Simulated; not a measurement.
# Which is lower?

The two ends of one reaction step of C₂H₁₀BN, singlet (PBE0-D4/def2-TZVP).

A:

B1  (-1.537, 0.085, -0.951)
C2  (0.602, -1.468, 1.721)
H3  (-1.103, -0.924, -1.430)
H4  (-2.687, 0.201, -0.638)
H5  (0.241, -0.451, 1.865)
N6  (-0.682, 1.153, -0.753)
C7  (0.729, 1.203, -1.056)
H8  (0.981, -1.860, 2.665)
H9  (1.401, -1.469, 0.980)
H10  (-0.217, -2.094, 1.368)
H11  (-1.044, 2.004, -0.350)
H12  (1.328, 1.372, -0.156)
H13  (0.958, 1.998, -1.772)
H14  (1.030, 0.251, -1.493)
(Å)

B:

```csv
atom,x (Å),y (Å),z (Å)
B1,-0.9644,-0.4933,0.0828
C2,0.0769,-1.4943,0.7884
H3,-1.2237,-0.7648,-1.0777
H4,-1.9773,-0.3046,0.7358
H5,-0.0801,1.3075,0.9388
N6,-0.2948,1.0025,-0.0069
C7,0.9037,1.1049,-0.8501
H8,0.4010,-1.1568,1.7830
H9,0.9818,-1.7007,0.2044
H10,-0.4061,-2.4637,0.9454
H11,-1.0158,1.6271,-0.3540
H12,1.2749,2.1302,-0.9022
H13,0.6484,0.7493,-1.8472
H14,1.6753,0.4566,-0.4403
```

Computed with an electronic-structure code (basis: def2-TZVPP); correlated methods freeze the cores. B3LYP uses VWN-RPA correlation.

Task: Which structure is lower at CCSD(T), and by how much? (Judge from chemistry; the value comes from the calculation.)

Result: By the calculation: A, by 8.16 kcal/mol (electronic energy, against the other). By their contacts, A is a complex of CH₆BN ([BH2][NH][CH3]) + CH₄ and B is C₂H₁₀BN ([CH3][BH2][NH2][CH3]).

Task: Do the other methods give the same order? (A judgement: the text doesn't fix the answer.)

Result: Computed: Not all: SPW92 gives the other order.

| method | E(B) − E(A) (kcal/mol) |
| --- | --- |
| SPW92 | -0.19 |
| PBE-D4 | 7.27 |
| BLYP-D4 | 12.45 |
| r2SCAN-D4 | 7.88 |
| B97M-V | 9.15 |
| PBE0-D4 | 6.32 |
| B3LYP-D4 | 11.39 |
| r2SCAN0-D4 | 7.01 |
| BHLYP-D4 | 10.97 |
| CAM-B3LYP-D4 | 10.22 |
| wB97X-V | 8.20 |
| wB97M-V | 8.43 |
| B2PLYP | 11.23 |
| PBE-QIDH | 6.04 |
| RPA on PBE | 9.19 |
| HF | 17.48 |
| MP2 | 7.37 |
| CCSD | 8.98 |
| CCSD(T) | 8.16 |

The T1 diagnostic stays at or below 0.012.

Labels in which every atom is bracketed show which atoms are joined, not bond orders.

For scale, one of the runs: CCSD(T)/def2-TZVPP, 264 basis functions, launched by `dft run in.yaml --threads 4 --pin off --events-out ev --progress --plain --max-ram 9574MiB`. Time: 2.8 min of wall clock on 4 CPU threads of an Intel Xeon; the host was shared. Peak host memory: 6.8 GiB.
